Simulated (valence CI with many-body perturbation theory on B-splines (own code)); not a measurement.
## Missing levels of Cm⁹¹⁺

Calculated by valence CI with perturbative core correlation (CI+MBPT): three valence electrons over a frozen Dirac-Fock core [He], radial functions for each j: 11 s, 11 p, 9 d, 7 f, 5 g, 2 h, 1 i, with the one-electron correlation potential Σ1, the two-electron term Σ2, the three-electron term Σ3, Breit, model QED; selected CI, second order for the rest (own B-spline code, finite nucleus).

The last digits are not significant, and no measured levels were compared; by estimate large intervals hold to a few tenths of a per cent, small ones and those within an open d or f shell to about a per cent.

| Level | E (Ry) |
| --- | --- |
| (2s^2 2p1/2) J=1/2 | 0.00 |
| (2s 2p1/2^2) J=1/2 | 32.25 |
| (2s^2 2p3/2) J=3/2 | 371.06 |
| (2s 2p1/2 2p3/2) J=3/2 [a] | 393.88 |
| (2s 2p1/2 2p3/2) J=5/2 | ? |
| (2s 2p1/2 2p3/2) J=3/2 [b] | ? |
| (2s 2p1/2 2p3/2) J=1/2 | ? |
| (2p1/2^2 2p3/2) J=3/2 | 438.13 |
| (2s 2p3/2^2) J=5/2 | ? |
| (2s 2p3/2^2) J=1/2 | 778.12 |
| (2s 2p3/2^2) J=3/2 | 778.17 |
| (2p1/2 2p3/2^2) J=3/2 | 803.61 |
| (2p1/2 2p3/2^2) J=5/2 | ? |
| (2p1/2 2p3/2^2) J=1/2 | 811.54 |
| (2p3/2^3) J=3/2 | 1179.61 |
| (2s^2 3s) J=1/2 | 1480.45 |
| (2s^2 3p1/2) J=1/2 | 1490.57 |
| (2s 2p1/2 3s) J=1/2 [a] | ? |
| (2s 2p1/2 3s) J=3/2 | 1504.47 |
| (2s 2p1/2 3s) J=1/2 [b] | 1508.30 |

Levels are named by their leading jj configuration (3d3/2^4 stands for four electrons in 3d with j = 3/2), which in mixed levels can hold well under half, so a name can repeat and another be missing. Letters in brackets count levels of one name in rising energy.

(1) The levels stand in rising order. What does the calculation give for the missing energies?

Results:

(1) (2s 2p1/2 2p3/2) J=5/2 397.00; (2s 2p1/2 2p3/2) J=3/2 [b] 405.32; (2s 2p1/2 2p3/2) J=1/2 405.42; (2s 2p3/2^2) J=5/2 766.37; (2p1/2 2p3/2^2) J=5/2 805.01; (2s 2p1/2 3s) J=1/2 [a] 1501.99.

Cost: the calculation behind this needed 2.6 min of wall time on one thread of Arm Neoverse V1. The host was shared, so the time is rough.
